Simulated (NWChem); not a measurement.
System: AlH2SCl2F; SMILES of its parts S.[F][Al]([Cl])[Cl]

Output (shortened):

```
             Northwest Computational Chemistry Package (NWChem) 7.3.0
             --------------------------------------------------------

                             Geometry "geometry" -> ""
                             -------------------------

 Output coordinates in angstroms (scale by  1.889725989 to convert to a.u.)

  No.       Tag          Charge          X              Y              Z
 ---- ---------------- ---------- -------------- -------------- --------------
    1 Al                  13.0000     0.19443300    -0.25482400     0.39415900
    2 F                    9.0000    -0.00169800     0.02467000     2.02379300
    3 Cl                  17.0000     1.99103200     0.43717900    -0.46525300
    4 Cl                  17.0000    -0.72159100    -1.94729600    -0.44929000
    5 S                   16.0000    -1.38387800     1.50797100    -0.39164400
    6 H                    1.0000    -0.62004200     2.56365300    -0.02551000
    7 H                    1.0000    -0.94721100     1.54327000    -1.67159600

 Effective nuclear repulsion energy (a.u.)     420.4123195271

  pbe96 is a nonlocal functional; adding pw91lda local functional.
                              NWChem Property Module
                              ----------------------

  itol2e modified to match energy
  convergence criterion.

                                 NWChem DFT Module
                                 -----------------

 Summary of "ao basis" -> "ao basis" (spherical)
 ------------------------------------------------------------------------------
       Tag                 Description            Shells   Functions and Types
 ---------------- ------------------------------  ------  ---------------------
 Al                         pcsseg-1                10       24   4s5p1d
 F                          pcsseg-1                 7       17   3s3p1d
 Cl                         pcsseg-1                10       24   4s5p1d
 S                          pcsseg-1                10       24   4s5p1d
 H                          pcsseg-1                 3        5   2s1p

  itol2e modified to match energy
  convergence criterion.

            General Information
            -------------------
          SCF calculation type: DFT
          Wavefunction type:  closed shell.
          No. of atoms     :     7
          No. of electrons :    74
           Alpha electrons :    37
            Beta electrons :    37
          Charge           :     0
          Spin multiplicity:     1
          Use of symmetry is: off; symmetry adaption is: off
          Maximum number of iterations: 150
          AO basis - number of functions:   123
                     number of shells:    53
          Convergence on energy requested:  1.00D-07
          Convergence on density requested:  1.00D-05
          Convergence on gradient requested:  5.00D-04

              XC Information
              --------------
          PerdewBurkeErnzerhof Exchange Functional  1.000
            Perdew 1991 LDA Correlation Functional  1.000 local
           PerdewBurkeErnz. Correlation Functional  1.000 non-local

             Grid Information
             ----------------
          Grid used for XC integration:  fine
          Radial quadrature: Mura-Knowles
          Angular quadrature: Lebedev.
          Tag              B.-S. Rad. Rad. Pts. Rad. Cut. Ang. Pts.
          ---              ---------- --------- --------- ---------
          Al                  1.25      123          10.0       770
          F                   0.50       70          11.0       590
          Cl                  1.00      123          12.0       770
          S                   1.00      123          10.0       770
          H                   0.35       60          11.0       590
          Grid pruning is: on
          Number of quadrature shells:   682
          Spatial weights used:  Erf1

      Superposition of Atomic Density Guess
      -------------------------------------

[...]

          -----------------------------------------
          Chemical Shielding Tensors (GIAO, in ppm)
          -----------------------------------------

                                NWChem CPHF Module
                                ------------------

  scftype          =     RHF
  nclosed          =       37
  nopen            =        0
  variables        =     3182
  # of vectors     =        3
  tolerance        = 0.10D-03
  level shift      = 0.00D+00
  max iterations   =       50
  max subspace     =       30

 SCF residual:    5.1308341364148284E-005

Iterative solution of linear equations
  No. of variables     3182
  No. of equations        3
  Maximum subspace       30
        Iterations       50
       Convergence  1.0D-04

   iter   nsub   residual    time
   ----  ------  --------  ---------
     1      3    1.58D-05      30.0

      Atom:    1  Al
        Diamagnetic
    797.0851      0.4504     -0.0280
      0.4504    796.8013      0.0868
     -0.0280      0.0868    795.0311

        Paramagnetic
   -344.2753     53.0915    -20.3239
     53.0915   -351.7020     25.9738
    -20.3239     25.9738   -320.9510

        Total Shielding Tensor
    452.8099     53.5420    -20.3519
     53.5420    445.0993     26.0607
    -20.3519     26.0607    474.0802

           isotropic =     457.3298
          anisotropy =      68.6043

          Principal Components and Axis System
                 1           2           3
              503.0660    485.6138    383.3095

      1         0.6921     -0.3445     -0.6343
      2         0.7063      0.1417      0.6936
      3         0.1491      0.9280     -0.3414

      Atom:    2  F
        Diamagnetic
    461.1325     -0.7142     -2.4636
     -0.7142    461.2819      3.5420
     -2.4636      3.5420    488.9886

        Paramagnetic
   -189.0824      3.9561    -14.3959
      3.9561   -194.2359     13.1353
    -14.3959     13.1353   -118.7443

        Total Shielding Tensor
    272.0501      3.2419    -16.8594
      3.2419    267.0460     16.6772
    -16.8594     16.6772    370.2442

           isotropic =     303.1134
          anisotropy =     108.4347

          Principal Components and Axis System
                 1           2           3
              375.4032    273.2681    260.6690

      1        -0.1548      0.8277     -0.5394
      2         0.1458      0.5592      0.8161
      3         0.9771      0.0477     -0.2072

      Atom:    3  Cl
        Diamagnetic
   1153.5057      1.7722     -2.4205
      1.7722   1146.7305     -0.8368
     -2.4205     -0.8368   1146.2120

        Paramagnetic
   -136.9087     40.2405    -41.8769
     40.2405   -292.2594    -19.7616
    -41.8769    -19.7616   -294.9102

        Total Shielding Tensor
   1016.5970     42.0127    -44.2975
     42.0127    854.4711    -20.5983
    -44.2975    -20.5983    851.3019

           isotropic =     907.4567
          anisotropy =     197.4549

          Principal Components and Axis System
                 1           2           3
             1039.0933    851.2141    832.0626

      1         0.9383     -0.3433      0.0415
      2         0.2412      0.7357      0.6329
      3        -0.2478     -0.5838      0.7731

      Atom:    4  Cl
        Diamagnetic
   1147.4825      2.5901      1.1530
      2.5901   1152.7695      2.2137
      1.1530      2.2137   1146.2899

        Paramagnetic
   -259.6422     64.9265     21.9724
     64.9265   -152.2875     37.2894
     21.9724     37.2894   -266.9887

        Total Shielding Tensor
    887.8403     67.5166     23.1253
     67.5166   1000.4820     39.5031
     23.1253     39.5031    879.3012

           isotropic =     922.5412
          anisotropy =     183.1730

          Principal Components and Axis System
                 1           2           3
             1044.6565    868.1142    854.8529

      1         0.4140      0.1845      0.8914
      2         0.8706     -0.3663     -0.3286
      3         0.2659      0.9120     -0.3123

      Atom:    5  S
        Diamagnetic
   1056.0565     -2.2093      1.1022
     -2.2093   1058.2263     -0.5477
      1.1022     -0.5477   1055.1237

        Paramagnetic
   -468.0009    -25.7109     35.5209
    -25.7109   -440.8248     69.7739
     35.5209     69.7739   -390.1390

        Total Shielding Tensor
    588.0556    -27.9202     36.6231
    -27.9202    617.4014     69.2262
     36.6231     69.2262    664.9847

           isotropic =     623.4806
          anisotropy =     138.7810

          Principal Components and Axis System
                 1           2           3
              716.0012    621.9443    532.4962

      1         0.1174      0.7700      0.6272
      2         0.5482     -0.5769      0.6056
      3         0.8281      0.2727     -0.4898

      Atom:    6  H
        Diamagnetic
     26.5560      6.8517      2.8975
      6.8517     36.6051      3.9344
      2.8975      3.9344     20.8848

        Paramagnetic
      0.1926     -2.3744     -0.7471
     -2.3744     -2.3745     -0.4167
     -0.7471     -0.4167      3.5279

        Total Shielding Tensor
     26.7486      4.4773      2.1503
      4.4773     34.2306      3.5177
      2.1503      3.5177     24.4128

           isotropic =      28.4640
          anisotropy =      13.7023

          Principal Components and Axis System
                 1           2           3
               37.5988     24.7709     23.0222

      1         0.4139      0.8382     -0.3550
      2         0.8605     -0.4876     -0.1479
      3         0.2971      0.2442      0.9231

      Atom:    7  H
        Diamagnetic
     22.7721     -1.1586     -4.1091
     -1.1586     21.8094     -2.8724
     -4.1091     -2.8724     39.2453

        Paramagnetic
      1.9261      0.5064      1.7767
      0.5064      2.7793      1.8023
      1.7767      1.8023     -2.6814

        Total Shielding Tensor
     24.6982     -0.6522     -2.3324
     -0.6522     24.5887     -1.0701
     -2.3324     -1.0701     36.5639

[...]
```

Level: PBE/pcSseg-1, GIAO. Coordinates come from a PBE0/def2-SVP optimisation. The printed shielding anisotropy is the first printed principal value minus the mean of the other two.

Problem. Write an input that gives this output.

Solution. This is not unique; one that fits is the input that was run:
```
start job
memory heap 200 mb stack 900 mb global 1100 mb
geometry units angstroms noautosym nocenter noautoz
  Al     0.194433    -0.254824     0.394159
  F     -0.001698     0.024670     2.023793
  Cl     1.991032     0.437179    -0.465253
  Cl    -0.721591    -1.947296    -0.449290
  S     -1.383878     1.507971    -0.391644
  H     -0.620042     2.563653    -0.025510
  H     -0.947211     1.543270    -1.671596
end
basis spherical
  * library pcsseg-1
end
dft
  xc xpbe96 cpbe96
  iterations 150
end
property
  shielding
end
task dft property
```
